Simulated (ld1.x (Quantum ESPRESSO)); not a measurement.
Transferability test, PAW potential for polonium

```
Element                 : Po (Z = 84)
Generator               : ld1.x (Quantum ESPRESSO) 7.5
Type                    : PAW
Functional              : PW91
Relativity              : scalar-relativistic
Frozen core             : [Kr] 4d10 4f14 5s2
Valence charge          : 22
Reference configuration : 5p6 5d10 6s2 6p4
Partial waves           : 6s (bound): rcut 1.75, rcutus 2.00 bohr; 6s channel at 0.3 Ry: rcut 1.75, rcutus 2.00 bohr; 5p (bound): rcut 1.20, rcutus 1.30 bohr; 6p (bound): rcut 1.20, rcutus 1.30 bohr; 5d (bound): rcut 1.70, rcutus 1.85 bohr; 5d channel at -2.05 Ry: rcut 1.70, rcutus 1.85 bohr
Local potential         : all-electron potential smoothed inside 1.60 bohr (lloc = -2)
Core correction         : Bessel-smoothed model core inside 1.30 bohr
Augmentation charge     : BESSEL, radius 1.25 bohr
```

Energies are relative to the spin-unpolarised reference configuration 5p6 5d10 6s2 6p4; without spin polarisation the order of configurations can differ from experiment.

| valence configuration | charge | ΔE all-electron (eV) | error AE − PS (meV) |
| --- | --- | --- | --- |
| 5p6 5d10 6s2 6p3 | +1 | 9.269 | -3.8 |
| 5p6 5d10 6s2 6p1 | +3 | 51.939 | -22 |
| 5p6 5d10 6s1 6p5 | 0 | 11.481 | +4.1 |
| 5p6 5d9 6s2 6p4 | +1 | 39.766 | -7.2 |
| 5p6 5d10 6s0 6p6 | 0 | 23.287 | +10 |
| 5p6 5d10 6s2 6p4.3 | -0.3 | -1.399 | +0.6 |

**Question.** What are ΔE and the potential's error for 5p6 5d10 6s2 6p2?

**Answer.** ΔE = 26.340 eV all-electron; the error (AE − PS) is -11 meV.

Levels in the configuration 5p6 5d9 6s2 6p4:

| level | all-electron (eV) | pseudo (eV) |
| --- | --- | --- |
| 5p | -120.544 | -120.546 |
| 5d | -46.600 | -46.577 |
| 6s | -27.267 | -27.303 |
| 6p | -14.360 | -14.355 |

The calculation behind this took 4.4 s of wall time on one thread (processor not recorded).
